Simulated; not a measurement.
Results of a calculation; reference values are marked as such.
All-electron atom: Th18+ in [Xe] 4f14 5d4 (the NIST ground configuration).

Code: a radial shooting solver on a logarithmic mesh with Libxc functionals. Model: scalar-relativistic Kohn-Sham, PBE, spin-unpolarised, spherical densities, point nucleus.

Energy parts (hartree):
total: -26339.1913
kinetic: 30756.6127
electron-nucleus: -65517.8756
Hartree: 8861.8970
exchange-correlation: -439.8254

Orbitals (lengths in bohr, moments of r in powers of bohr; r(max) is where P^2 peaks; r(90%) holds 90 % of the orbital's charge):
orbital  occ.  eigenvalue (hartree)       <r^4>  r(90%)    r(max)
1s          2             -4058.274   2.192e-07  0.0260  0.008437
2s          2             -763.4631  0.00003036  0.0924   0.04991
2p          6             -640.7561  0.00002713  0.0897   0.04243
3s          2             -201.1881    0.001072   0.224    0.1411
3p          6             -166.9377    0.001261   0.234    0.1434
3d         10             -136.3440   0.0009709   0.220    0.1171
4s          2             -60.22427     0.02180   0.473    0.3144
4p          6             -49.00038     0.02990   0.513    0.3350
4d         10             -37.40329     0.03749   0.545    0.3381
4f         14             -24.99660     0.04323   0.566    0.2947
5s          2             -22.65647      0.3554   0.947    0.6498
5p          6             -19.01011      0.5303    1.05    0.7143
5d          4             -14.97152      0.8509    1.18    0.7896

The highest occupied level is 5d at -407.40 eV. Summed over all electrons, <r^2> = 13.18 bohr^2, which gives a Langevin (diamagnetic) susceptibility term of -10.4 x 10^-6 cm^3/mol. For comparison, the ionisation energy in NIST's Atomic Spectra Database is 424 eV (theoretical). In exact Kohn-Sham theory the highest level is minus the ionisation energy, but local and semilocal functionals leave it too shallow, through self-interaction and a potential that decays too fast; potentials with the right tail come closer.

Beside tabulated values, note that spin-unpolarised runs miss the spin-polarisation part of the exchange energy of open shells, and scalar-relativistic runs lack spin-orbit coupling.

Timing: the calculation behind this needed 0.17 s of wall time on one thread (processor not recorded).
